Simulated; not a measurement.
Born–Oppenheimer molecular dynamics of C3H8OSSi (14 atoms, charge 0, multiplicity 1). It starts from a relaxed structure.

All numbers below come from RKS B3LYP/STO-3G.

| Quantity | Value |
| --- | --- |
| ensemble | NVT, Nosé–Hoover chain |
| time step | 0.5 fs |
| steps asked | 250 |
| set temperature | 300 K |
| thermostat | time constant 50 fs, chain length 1 |
| seed | 950257 |

First frame:

```xyz
14
Properties=species:S:1:pos:R:3
C 0.349 -2.577 0.363
C 0.245 -1.494 1.155
O 0.419 -0.126 0.848
C 0.753 0.087 -0.587
S 1.012 1.869 -0.872
Si -0.959 2.540 -0.357
H 0.602 -2.530 -0.698
H 0.178 -3.570 0.784
H -0.010 -1.591 2.225
H 1.695 -0.444 -0.847
H -0.061 -0.334 -1.221
H -1.196 2.536 1.070
H -1.079 3.895 -0.842
H -1.959 1.710 -0.993
```

Question: What does the run give?

Answer: The run went to its last step.

| Property | Result |
| --- | --- |
| steps done | 250 |
| time covered | 125 fs |
| mean temperature over the second half | 322 K |
| spread of the potential energy over the second half | 6.4 meV per atom |
| mean potential energy of the second half above the start | 31.9 meV per atom |

The conserved energy stayed within 0.39 meV per atom of its start (net change 0.24 meV per atom), so the integration is sound. A run of 0.12 ps of so small a system gives no equilibrium averages. Limits of this set-up: minimal basis.

Question: What happens to the structure?

Answer: The same pairs are bonded in the first frame and the last. Pairs count as bonded within 1.25 times the sum of covalent radii (0.12 Å more for H–H). Another seed would give other details.

Question: How do temperature and energy run in time?

Answer: 
```tsv
time (fs)	T (K)	potential energy less start (eV)	conserved less start (meV/atom)
0	300	0.000	0.00
6	170	0.204	0.06
12	157	0.228	0.10
18	155	0.238	0.12
24	185	0.202	0.08
30	210	0.178	0.04
36	208	0.202	0.07
42	137	0.332	0.14
48	205	0.253	0.13
54	191	0.305	0.13
60	250	0.251	0.11
66	171	0.414	0.17
72	200	0.407	0.19
78	209	0.439	0.20
84	252	0.426	0.17
90	308	0.399	0.19
96	355	0.411	0.24
102	266	0.614	0.27
108	363	0.531	0.25
114	424	0.515	0.20
120	510	0.463	0.18
```

Time of the run: 18 min on 1 thread of Arm Neoverse N1, with other jobs on the host, peak memory 0.11 GiB.
